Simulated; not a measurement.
Start from `CN[SiH3]` and change one atom or group to get `[OH][AlH][CH2]N[SiH3]`.

PBE0-D4/def2-TZVP geometries, multiplicity 1. Each molecule was computed in one conformer, which needn't be the lowest.

```csv
property,`CN[SiH3]`
HOMO–LUMO gap (PBE0/def2-TZVPP) / eV,7.27
size of the dipole moment (B3LYP/def2-TZVPP) / D,1.26
size of the dipole moment (ωB97M-V/def2-TZVPP) / D,1.27
HOMO energy (PBE0/def2-TZVPP) / eV,-6.79
LUMO energy (PBE0/def2-TZVPP) / eV,0.47
LUMO energy (B3LYP/def2-TZVPP) / eV,0.22
```

Q: What does the change do to each property? (Estimate.)

A: The calculation gave: 
```json
{"property": "HOMO–LUMO gap (PBE0/def2-TZVPP) / eV", "`[OH][AlH][CH2]N[SiH3]`": "6.34", "shift": "-0.93"}
{"property": "size of the dipole moment (B3LYP/def2-TZVPP) / D", "`[OH][AlH][CH2]N[SiH3]`": "3.18", "shift": "1.92"}
{"property": "size of the dipole moment (ωB97M-V/def2-TZVPP) / D", "`[OH][AlH][CH2]N[SiH3]`": "3.23", "shift": "1.96"}
{"property": "HOMO energy (PBE0/def2-TZVPP) / eV", "`[OH][AlH][CH2]N[SiH3]`": "-6.98", "shift": "-0.19"}
{"property": "LUMO energy (PBE0/def2-TZVPP) / eV", "`[OH][AlH][CH2]N[SiH3]`": "-0.64", "shift": "-1.11"}
{"property": "LUMO energy (B3LYP/def2-TZVPP) / eV", "`[OH][AlH][CH2]N[SiH3]`": "-0.81", "shift": "-1.03"}
```

With PBE0 the HOMO falls by 0.19 eV and the LUMO falls by 1.11 eV, so the gap narrows by about 0.92 eV. PBE moves the HOMO by -0.23 eV and ωB97M-V by -0.15 eV. Dipoles are sizes alone; their direction can turn.

B3LYP here is the variant with VWN-RPA as its local correlation; programs differ in this.

Positive LUMOs are unbound, so they and the gaps depend on the basis.

Wall times of runs on species here (10 to 13 atoms): PBE0-D4/def2-TZVPP single point (2 runs), 4.6 to 5.5 s each on 2 to 4 threads; B97M-V/def2-TZVPP single point, 11 s on 2 threads; wB97M-V/def2-TZVPP single point (2 runs), 17 to 18 s each on 2 to 4 threads; PBE0-D4/def2-TZVP relaxation (2 runs), 33 to 68 s each on 2 to 4 threads; PBE0-D4/def2-TZVP vibrational analysis, 2.8 min on 2 threads. The processor was Arm Neoverse V1 (where recorded). Some hosts were shared, and the program was a development build.
